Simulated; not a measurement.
Correlation energies from several functionals, in hartree. Species: Sm61+ 1s1; Ac3+ [Rn]. Calculated with a radial shooting solver on a logarithmic mesh with Libxc functionals: non-relativistic Kohn-Sham, r2SCAN, spin-polarised, spherical densities, point nucleus; meta-GGA in the generalised Kohn-Sham scheme. Every spin shell is full or empty, so the densities are truly spherical. Functionals are evaluated on that one density, not self-consistently.

functional       Sm61+     Ac3+
PW92         -0.076351  -9.1862
VWN5         -0.076266  -9.2224
PZ           -0.077347  -9.1974
Wigner               0  -4.6734
PBE         -0.0059924  -5.4278
PW91         -0.012260  -5.8230
TPSS                 0  -5.4254
SCAN                 0  -5.4438
r2SCAN               0  -5.4648
Tao-Mo               0  -5.3109

Time and hardware: of two timed runs behind this, the shorter took 0.04 s of wall time and the longer 0.25 s, on one thread of Arm Neoverse V2. The hosts were shared with other jobs.
